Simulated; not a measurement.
Ionisation ladder of tantalum, from Ta44+ to Ta65+. Each ion is in the ground configuration listed by NIST, and IE = E(next ion) - E(this ion). Method: non-relativistic Kohn-Sham, TPSS, spin-polarised, spherical densities, point nucleus; open shells are filled with parallel spins first (spin-orbit coupling, left out, can overturn this in heavy ions); meta-GGA in the generalised Kohn-Sham scheme; relativity is left out, which matters for an element this heavy; computed with a radial shooting solver on a logarithmic mesh with Libxc functionals.

| species | configuration | E (hartree) | IE, Delta-SCF (eV) | -e(HOMO) (eV) | HOMO | <r> HOMO (bohr) | IE, NIST (eV) | kind | error (eV) |
|---|---|---|---|---|---|---|---|---|---|
| Ta44+ | [Ar] 3d10 4s1 | -13503.8138 | 2186.8 | 2162.8 | 4s up | 0.424 | 2315 | semi-emp. | -127.9 |
| Ta45+ | [Ar] 3d10 | -13423.4491 | 3913.0 | 3852.2 | 3d | 0.181 | 3899 | exp. | +14.3 |
| Ta46+ | [Ar] 3d9 | -13279.6481 | 4035.4 | 3974.1 | 3d down | 0.180 | 4014 | theory | +21.4 |
| Ta47+ | [Ar] 3d8 | -13131.3495 | 4158.7 | 4096.9 | 3d down | 0.179 | 4143 | theory | +15.7 |
| Ta48+ | [Ar] 3d7 | -12978.5184 | 4282.9 | 4220.7 | 3d down | 0.178 | 4278 | theory | +4.9 |
| Ta49+ | [Ar] 3d6 | -12821.1245 | 4407.7 | 4345.2 | 3d down | 0.176 | 4410 | theory | -2.3 |
| Ta50+ | [Ar] 3d5 | -12659.1459 | 4571.7 | 4507.0 | 3d up | 0.174 | 4537 | theory | +34.7 |
| Ta51+ | [Ar] 3d4 | -12491.1392 | 4701.8 | 4636.6 | 3d up | 0.173 | 4745 | theory | -43.2 |
| Ta52+ | [Ar] 3d3 | -12318.3526 | 4832.7 | 4767.1 | 3d up | 0.172 | 4877 | theory | -44.3 |
| Ta53+ | [Ar] 3d2 | -12140.7534 | 4964.4 | 4898.5 | 3d up | 0.171 | 5024 | theory | -59.6 |
| Ta54+ | [Ar] 3d1 | -11958.3135 | 5096.7 | 5030.5 | 3d up | 0.170 | 5159 | theory | -62.3 |
| Ta55+ | [Ar] | -11771.0131 | 5462.3 | 5405.7 | 3p | 0.196 | 5537 | theory | -74.7 |
| Ta56+ | [Ne] 3s2 3p5 | -11570.2767 | 5574.8 | 5518.8 | 3p down | 0.195 | 5655 | theory | -80.2 |
| Ta57+ | [Ne] 3s2 3p4 | -11365.4078 | 5685.0 | 5630.4 | 3p down | 0.194 | 5785 | theory | -100.0 |
| Ta58+ | [Ne] 3s2 3p3 | -11156.4886 | 5834.7 | 5776.8 | 3p up | 0.193 | 5907 | theory | -72.3 |
| Ta59+ | [Ne] 3s2 3p2 | -10942.0669 | 5949.7 | 5892.4 | 3p up | 0.192 | 6364 | theory | -414.3 |
| Ta60+ | [Ne] 3s2 3p1 | -10723.4208 | 6062.3 | 6006.6 | 3p up | 0.191 | 6502 | theory | -439.7 |
| Ta61+ | [Ne] 3s2 | -10500.6355 | 6296.2 | 6249.2 | 3s | 0.202 | 6769 | theory | -472.8 |
| Ta62+ | [Ne] 3s1 | -10269.2528 | 6416.3 | 6369.0 | 3s up | 0.201 | 6900 | theory | -483.7 |
| Ta63+ | [Ne] | -10033.4585 | 14994.4 | 14841.0 | 2p | 0.0728 | 15137 | theory | -142.6 |
| Ta64+ | [He] 2s2 2p5 | -9482.4228 | 15299.3 | 15147.6 | 2p down | 0.0724 | 15461 | theory | -161.7 |
| Ta65+ | [He] 2s2 2p4 | -8920.1838 | 15596.0 | 15449.9 | 2p down | 0.0721 | 15820 | theory | -224.0 |

Reference values: NIST Atomic Spectra Database (exp. = measured, semi-emp. = semi-empirical, theory = theoretical value adopted there). Errors are taken from the NIST values before rounding. The ionisation energy per charge of the ion left behind rises most, in proportion, at Ta63+ ([Ne]), from 101.85 to 234.29 eV. Relativity is left out here, which matters for elements this heavy. Open shells are spherical and high-spin; term and fine-structure splittings are not resolved.

Cost: 23 timed runs behind this took 0.05 to 0.14 s of wall time each (median 0.1 s), on one thread (processor not recorded).
